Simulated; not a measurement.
InEt2Br (C4H10BrIn). Charge 0, multiplicity 3. Geometry PBE0-D4/def2-SVP, that of the neutral singlet; atoms count from 1.

Cartesian coordinates in Å:
```
In 0.0107 -0.0357 0.0261
C 0.4654 -0.4521 -2.0519
C 1.4248 -1.6150 -2.2600
H 0.8427 0.4811 -2.5019
H -0.5116 -0.6480 -2.5273
H 1.5583 -1.8358 -3.3328
H 2.4231 -1.4049 -1.8448
H 1.0672 -2.5346 -1.7720
C -0.7033 1.5829 1.2785
C -1.3252 1.1285 2.5911
H -1.4029 2.1855 0.6760
H 0.1797 2.2224 1.4533
H -1.5958 1.9904 3.2245
H -2.2436 0.5421 2.4305
H -0.6404 0.4903 3.1704
Br 0.4511 -2.0971 1.4405
```

In the def2 sets In takes a core potential; there is no spin–orbit coupling. At PBE0-D4/def2-TZVP a singlet of charge 0 lies 4.25 eV below the triplet at the same geometry.

Estimate the Mulliken populations from the PBE0/def2-TZVP orbitals of the program.


```csv
atom,charge (e),spin (α − β)
In1,0.18,1.07
C2,-0.31,0.35
C3,-0.37,-0.01
H4,0.16,-0.01
H5,0.17,0.00
H6,0.15,0.04
H7,0.15,0.01
H8,0.16,0.00
C9,-0.31,0.35
C10,-0.37,-0.01
H11,0.16,0.00
H12,0.17,0.00
H13,0.15,0.04
H14,0.15,0.01
H15,0.16,0.00
Br16,-0.38,0.14
```
Mulliken values depend strongly on the basis.

Where does the spin sit?

Summed by element: In 1.07, C 0.69, H 0.10, Br 0.14, of 2 unpaired in all. Largest on single atoms: In1 1.07, C2 0.35, C9 0.35.

And the Mayer bond orders between heavy atoms (over 0.3)?

In1–C2 0.76 (2.17 Å); In1–C9 0.76 (2.17 Å); In1–Br16 0.79 (2.54 Å); C2–C3 1.04 (1.52 Å); C9–C10 1.04 (1.52 Å).
